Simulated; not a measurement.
All-electron atom: Lr2+ in [Rn] 5f14 7p1 (not the ground configuration).

Calculated with a radial shooting solver on a logarithmic mesh with Libxc functionals: scalar-relativistic Kohn-Sham, PBEsol, spin-polarised, spherical densities, finite nucleus; open shells are filled with parallel spins first (spin-orbit coupling, left out, can overturn this in heavy ions); Fermi nuclear charge, rms radius 5.95 fm (estimated from 0.836 A^(1/3) + 0.57 fm).

Energy parts (hartree):
part                       energy
total                 -37482.5166
kinetic                46586.0409
electron-nucleus      -97144.3521
Hartree                13648.8767
exchange-correlation    -573.0822

Orbitals (lengths in bohr, moments of r in powers of bohr; r(max) is where P^2 peaks):
[
 {"orbital": "1s up", "occ.": "1", "eigenvalue (hartree)": "-5649.053", "<r^2>": "0.0001869", "r(max)": "0.006495"},
 {"orbital": "1s down", "occ.": "1", "eigenvalue (hartree)": "-5649.053", "<r^2>": "0.0001869", "r(max)": "0.006495"},
 {"orbital": "2s up", "occ.": "1", "eigenvalue (hartree)": "-1105.900", "<r^2>": "0.002749", "r(max)": "0.04016"},
 {"orbital": "2s down", "occ.": "1", "eigenvalue (hartree)": "-1105.900", "<r^2>": "0.002749", "r(max)": "0.04016"},
 {"orbital": "2p up", "occ.": "3", "eigenvalue (hartree)": "-876.2971", "<r^2>": "0.002641", "r(max)": "0.03567"},
 {"orbital": "2p down", "occ.": "3", "eigenvalue (hartree)": "-876.2969", "<r^2>": "0.002641", "r(max)": "0.03567"},
 {"orbital": "3s up", "occ.": "1", "eigenvalue (hartree)": "-289.3991", "<r^2>": "0.01769", "r(max)": "0.1148"},
 {"orbital": "3s down", "occ.": "1", "eigenvalue (hartree)": "-289.3990", "<r^2>": "0.01769", "r(max)": "0.1148"},
 {"orbital": "3p up", "occ.": "3", "eigenvalue (hartree)": "-227.2334", "<r^2>": "0.02000", "r(max)": "0.1206"},
 {"orbital": "3p down", "occ.": "3", "eigenvalue (hartree)": "-227.2333", "<r^2>": "0.02000", "r(max)": "0.1206"},
 {"orbital": "3d up", "occ.": "5", "eigenvalue (hartree)": "-182.4839", "<r^2>": "0.01686", "r(max)": "0.09921"},
 {"orbital": "3d down", "occ.": "5", "eigenvalue (hartree)": "-182.4838", "<r^2>": "0.01686", "r(max)": "0.09921"},
 {"orbital": "4s up", "occ.": "1", "eigenvalue (hartree)": "-78.83789", "<r^2>": "0.07979", "r(max)": "0.2544"},
 {"orbital": "4s down", "occ.": "1", "eigenvalue (hartree)": "-78.83772", "<r^2>": "0.07979", "r(max)": "0.2544"},
 {"orbital": "4p up", "occ.": "3", "eigenvalue (hartree)": "-58.63306", "<r^2>": "0.09662", "r(max)": "0.2778"},
 {"orbital": "4p down", "occ.": "3", "eigenvalue (hartree)": "-58.63287", "<r^2>": "0.09662", "r(max)": "0.2778"},
 {"orbital": "4d up", "occ.": "5", "eigenvalue (hartree)": "-41.58088", "<r^2>": "0.1043", "r(max)": "0.2802"},
 {"orbital": "4d down", "occ.": "5", "eigenvalue (hartree)": "-41.58068", "<r^2>": "0.1043", "r(max)": "0.2802"},
 {"orbital": "4f up", "occ.": "7", "eigenvalue (hartree)": "-24.66794", "<r^2>": "0.09724", "r(max)": "0.2384"},
 {"orbital": "4f down", "occ.": "7", "eigenvalue (hartree)": "-24.66777", "<r^2>": "0.09724", "r(max)": "0.2384"},
 {"orbital": "5s up", "occ.": "1", "eigenvalue (hartree)": "-18.95721", "<r^2>": "0.3202", "r(max)": "0.5141"},
 {"orbital": "5s down", "occ.": "1", "eigenvalue (hartree)": "-18.95691", "<r^2>": "0.3202", "r(max)": "0.5141"},
 {"orbital": "5p up", "occ.": "3", "eigenvalue (hartree)": "-12.40841", "<r^2>": "0.4181", "r(max)": "0.5788"},
 {"orbital": "5p down", "occ.": "3", "eigenvalue (hartree)": "-12.40816", "<r^2>": "0.4181", "r(max)": "0.5788"},
 {"orbital": "5d up", "occ.": "5", "eigenvalue (hartree)": "-6.48168", "<r^2>": "0.5597", "r(max)": "0.6429"},
 {"orbital": "5d down", "occ.": "5", "eigenvalue (hartree)": "-6.48130", "<r^2>": "0.5597", "r(max)": "0.6429"},
 {"orbital": "6s up", "occ.": "1", "eigenvalue (hartree)": "-3.27710", "<r^2>": "1.533", "r(max)": "1.071"},
 {"orbital": "6s down", "occ.": "1", "eigenvalue (hartree)": "-3.27539", "<r^2>": "1.533", "r(max)": "1.071"},
 {"orbital": "6p up", "occ.": "3", "eigenvalue (hartree)": "-1.76832", "<r^2>": "2.497", "r(max)": "1.313"},
 {"orbital": "6p down", "occ.": "3", "eigenvalue (hartree)": "-1.76526", "<r^2>": "2.487", "r(max)": "1.313"},
 {"orbital": "5f up", "occ.": "7", "eigenvalue (hartree)": "-1.10787", "<r^2>": "1.176", "r(max)": "0.7628"},
 {"orbital": "5f down", "occ.": "7", "eigenvalue (hartree)": "-1.10664", "<r^2>": "1.172", "r(max)": "0.7627"},
 {"orbital": "7p up", "occ.": "1", "eigenvalue (hartree)": "-0.47488", "<r^2>": "17.07", "r(max)": "3.606"}
]

The highest occupied level is 7p up at -12.922 eV. Spin moment in Bohr magnetons: 1. Summed over all electrons, <r^2> = 63.76 bohr^2, which gives a Langevin (diamagnetic) susceptibility term of -50.5 x 10^-6 cm^3/mol.

The run behind this needed 1 s of wall time on one thread (processor not recorded).
